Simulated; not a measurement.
`C[CH](C)[AlH][SH]` + `BNC(C)C` → `BN(C(C)C)C(C)C` + `[AlH2][SH]`  (substitution at a C–Al bond)

Isolated molecules relaxed with PBE0-D4/def2-TZVP; ΔE leaves out vibrations. CCSD(T)/CBS is the MP2 limit (def2-TZVPP, def2-QZVPP) plus CCSD(T) − MP2 in def2-TZVPP, frozen cores. This one scheme is used for every species. Functionals use def2-TZVPP. HSE06 is defined as in plane-wave codes. One conformer a species, not always the lowest.

```json
{"level": "PBE-D4", "ΔE (kcal/mol)": "11.1"}
{"level": "r2SCAN0-D4", "ΔE (kcal/mol)": "10.7"}
{"level": "BHLYP-D4", "ΔE (kcal/mol)": "10.2"}
{"level": "B2PLYP", "ΔE (kcal/mol)": "11.6"}
{"level": "revPBE", "ΔE (kcal/mol)": "15.4"}
{"level": "HSE06", "ΔE (kcal/mol)": "12.8"}
{"level": "LC-ωPBE", "ΔE (kcal/mol)": "11.7"}
{"level": "CCSD(T)/def2-SVP", "ΔE (kcal/mol)": "5.7"}
```

(1) What does CCSD(T)/CBS give? (Best estimate.)

Largest T1 diagnostic among the species: 0.011.

## Answers

(1) Computed: +9.3 kcal/mol. The listed levels differ from it by 1.8, 1.4, 0.9, 2.3, 6.1, 3.5, 2.4, -3.6 kcal/mol.

In def2-TZVPP, CCSD(T) changes the Hartree–Fock value by −3.7 kcal/mol (the triples alone add −0.7 kcal/mol) and MP2 changes it by −3.3 kcal/mol. Leaving LDA and LC-ωPBE aside and taking each functional with its dispersion term where it has one, the values, not all of them listed here, spread over 3.7 kcal/mol, from B97M-V to B2PLYP. LDA lies −5.1 kcal/mol from PBE without D4.

CCSD(T)/CBS has its own doubt, a few kJ/mol and more with outer-core shells, so smaller differences from it don't rank the levels.

Wall times of runs on species here (5 to 24 atoms): PBE0-D4/def2-TZVPP single point (4 runs), 1.6 to 4.7 s each on 2 to 4 threads, plus one NVIDIA H100 GPU for one of the runs; CCSD(T)/def2-TZVPP single point (4 runs), 5.5 s to 15 min each on 2 to 4 threads, plus one NVIDIA H100 GPU for one of the runs. They ran on Arm Neoverse V1 or Arm Neoverse V2 (where recorded). Some hosts and some GPUs were shared, so the times are rough. The program was a development build.
